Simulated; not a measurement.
Results of a calculation; reference values are marked as such.
All-electron atom: the hassium ion Hs15+ in [Rn] 5f6 6f1 (not the ground configuration). Level of theory: scalar-relativistic Kohn-Sham, BLYP, spin-polarised, spherical densities, point nucleus; open shells are filled with parallel spins first (spin-orbit coupling, left out, can overturn this in heavy ions) (a radial shooting solver on a logarithmic mesh with Libxc functionals).

Normalised radial functions P(r) = r R(r), r in bohr:

| r | 6s down | 5f up | 6p down |
|---|---|---|---|
| 0.0004661 | 0.1013 | 0.0000 | 0.0019 |
| 0.0006267 | 0.1185 | 0.0000 | 0.0031 |
| 0.0008358 | 0.1368 | 0.0000 | 0.0048 |
| 0.001124 | 0.1567 | 0.0000 | 0.0075 |
| 0.001499 | 0.1759 | 0.0000 | 0.0116 |
| 0.002015 | 0.1934 | 0.0000 | 0.0181 |
| 0.002709 | 0.2052 | 0.0000 | 0.0281 |
| 0.003613 | 0.2065 | 0.0000 | 0.0428 |
| 0.004858 | 0.1906 | 0.0000 | 0.0648 |
| 0.006479 | 0.1511 | 0.0001 | 0.0952 |
| 0.008711 | 0.0791 | 0.0003 | 0.1370 |
| 0.01171 | -0.0257 | 0.0009 | 0.1880 |
| 0.01562 | -0.1474 | 0.0024 | 0.2389 |
| 0.021 | -0.2581 | 0.0067 | 0.2736 |
| 0.02801 | -0.2942 | 0.0171 | 0.2588 |
| 0.03766 | -0.1929 | 0.0426 | 0.1560 |
| 0.05063 | 0.0603 | 0.0989 | -0.0471 |
| 0.06753 | 0.3342 | 0.2054 | -0.2756 |
| 0.0908 | 0.3864 | 0.3860 | -0.3690 |
| 0.1211 | 0.0417 | 0.6100 | -0.1539 |
| 0.1628 | -0.4623 | 0.7807 | 0.2970 |
| 0.2189 | -0.4582 | 0.6915 | 0.5028 |
| 0.292 | 0.2390 | 0.2072 | 0.0752 |
| 0.3925 | 0.7846 | -0.5826 | -0.6078 |
| 0.5236 | 0.2302 | -1.2192 | -0.5714 |
| 0.7039 | -0.9127 | -1.3207 | 0.3642 |
| 0.9464 | -1.2931 | -0.9015 | 1.1556 |
| 1.262 | -0.7826 | -0.3974 | 1.0271 |
| 1.697 | -0.2219 | -0.0980 | 0.4309 |
| 2.263 | -0.0285 | -0.0124 | 0.0863 |
| 3.043 | -0.0012 | -0.0005 | 0.0061 |
| 4.091 | 0.0000 | 0.0000 | 0.0001 |

6s down: eigenvalue -381.70 eV, 5 radial nodes at r = 0.0110, 0.0477, 0.124, 0.269, 0.556 bohr, <r> = 0.923 bohr, 90 % of the charge inside 1.28 bohr. 5f up: eigenvalue -347.39 eV, 1 radial node at r = 0.317 bohr, <r> = 0.700 bohr, 90 % of the charge inside 1.03 bohr. 6p down: eigenvalue -303.84 eV, 4 radial nodes at r = 0.0477, 0.135, 0.301, 0.637 bohr, <r> = 1.07 bohr, 90 % of the charge inside 1.49 bohr.

Timing: the calculation behind this took 0.49 s (wall time) on one thread (processor not recorded).
